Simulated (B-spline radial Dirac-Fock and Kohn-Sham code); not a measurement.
Rf²⁺: non-radiative channels of the 3d3/2 vacancy

System: Rf²⁺ in the configuration [Rn] 5f14 7s2 (predicted ground configuration).

The run's input, task.json:

```json
{"items": [{
  "Z": 104,
  "q": 2,
  "cfg": [[1, 0, 2], [2, 0, 2], [2, 1, 6], [3, 0, 2], [3, 1, 6], [3, 2, 10], [4, 0, 2], [4, 1, 6], [4, 2, 10], [4, 3, 14], [5, 0, 2], [5, 1, 6], [5, 2, 10], [5, 3, 14], [6, 0, 2], [6, 1, 6], [7, 0, 2]],
  "A": 267,
  "rrms": 5.9532,
  "do": ["binding", "quiet", "decay"],
  "holes": ["K", "L1", "L2", "L3", "M1", "M2", "M3", "M4", "M5", "N1", "N2", "N3", "N4", "N5", "N6", "N7"]
}]}
```

Run with: `python xray_run.py task.json out`

Model: independent-particle radiative and Coulomb Auger rates from relativistic LDA hole-state orbitals, with Dirac-Fock energies. Program: a radial finite-basis atomic code. Kinetic energies are configuration averages from the vacuum level; the two-hole energies are estimated from single-hole states.

```
transition  kinetic energy (eV)  width (meV)  share (%)
   M4-M5O4                69.74          219        4.4
   M4-M5O6                248.4          272        5.4
   M4-N1N4               1748.6          127        2.5
   M4-N2N4               1970.3          114        2.3
   M4-N1N6               2272.8         90.4        1.8
   M4-N3N4               2440.3          205        4.1
   M4-N2N6               2491.1         84.4        1.7
   M4-N2N7               2511.7         53.7        1.1
   M4-N4N4               2776.7          196        3.9
   M4-N4N5               2858.5          375        7.5
   M4-N4N6               3305.9          246        4.9
   M4-N4N7               3324.7          284        5.7
   M4-N5N6               3384.8          304        6.1
   M4-N4O3               3706.3         52.4        1.0
   M4-N6N6               3828.6          302        6.0
   M4-N4O4               3845.0         71.3        1.4
   M4-N6N7               3850.0          854       17.0
   M4-N4O5               3863.3         80.6        1.6
   M4-N5O4               3926.2         53.3        1.1
   M4-N6O4               4371.5         38.8        0.8
   M4-N6O5               4390.3         61.3        1.2
   M4-N6O6               4549.5         69.4        1.4
   M4-N6O7               4552.3          106        2.1
   M4-N7O6               4571.7         83.3        1.7
```

The listed channels hold 87 % of the non-radiative rate. Summed by principal shells, of 5.01 eV in all: MNN 66.9 %, MNO 19.7 %, MMO 11.0 %, MOO 1.5 %, MNP 0.6 %, MMP 0.2 %.

Values without a named source are computed, but for edge energies of neutral atoms, which are taken from tables.
